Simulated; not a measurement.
Consider the redistribution: `NB(N)F` + `C[O][Ti]([SH])([Cl])[Cl]` → `COB(N)N` + `[F][Ti]([SH])([Cl])[Cl]`.

Program: an electronic-structure code. Geometries: PBE0-D4/def2-TZVP. ΔE: electronic, gas phase. CBS: MP2 limit from def2 TZ/QZ plus the TZ coupled-cluster correction, frozen cores. DFT in def2-TZVPP. For Ti outer-core shells are correlated without core-valence functions, which leaves a few kJ/mol of doubt a bond. Scalar relativity is left out up to krypton. One conformer a species, not always the lowest.

```csv
level,ΔE (eV)
ωB97M-V,0.21
CCSD/def2-TZVPP,0.31
```

Task: What does CCSD(T)/CBS give? (An estimate is asked.)

Result: Computed: +0.32 eV. The listed levels differ from it by -0.11, -0.01 eV.

Largest T1 diagnostic among the species: 0.026, so the coupled-cluster value is less sure than usual.

From PBE to PBE0 (25 % exact exchange), in def2-TZVPP and without D4, ΔE moves by +0.03 eV.

CCSD(T)/CBS has its own doubt, a few kJ/mol and more with outer-core shells, so smaller differences from it don't rank the levels.

Wall times of runs on species here: PBE0-D4/def2-TZVP vibrational analysis (3 runs), 55 s to 1.9 min each. They ran on 2 to 4 threads of Arm Neoverse V2 (where recorded). Some shared hosts; development build.
